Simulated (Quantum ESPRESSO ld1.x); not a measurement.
Species: Fm18+. Configuration: [Hg] 5f2. Method: Dirac Kohn-Sham, PBEsol, spin-unpolarised, spherical densities, point nucleus; open shells are shared between the two j in proportion to 2j + 1; computed with ld1.x of Quantum ESPRESSO 7.5.

Radial electron density D(r) = 4 pi r^2 rho(r):

```
   r/bohr * D(r) (the largest magnitude, 198, reaches the edge; | marks zero)
0.0007608 |       *
 0.001007 |          *
 0.001332 |             *
 0.001748 |                  *
 0.002313 |                        *
 0.003061 |                               *
 0.004017 |                                     *
 0.005315 |                                          *
 0.007033 |                                             *
 0.009305 |                                           *
  0.01221 |                                        *
  0.01616 |                                      *
  0.02138 |                                          *
  0.02829 |                                                  *
  0.03714 |                                                      *
  0.04914 |                                                 *
  0.06501 |                                            *
  0.08602 |                                                  *
   0.1129 |                                                     *
   0.1494 |                                        *
   0.1977 |                                   *
   0.2595 |                                        *
   0.3433 |                            *
   0.4542 |               *
    0.601 |            *
   0.7889 |        *
    1.044 |  *
    1.381 |*
    1.827 *
    2.398 *
```

D(r) has 4 maxima, at r = 0.00738, 0.0371, 0.104, 0.255 bohr, and minima at 0.0160, 0.0650, 0.184 bohr, inside which lie 2.13, 10.74, 30.26 electrons.

Run time: the calculation behind this needed 0.81 s of wall time on one thread (processor not recorded).
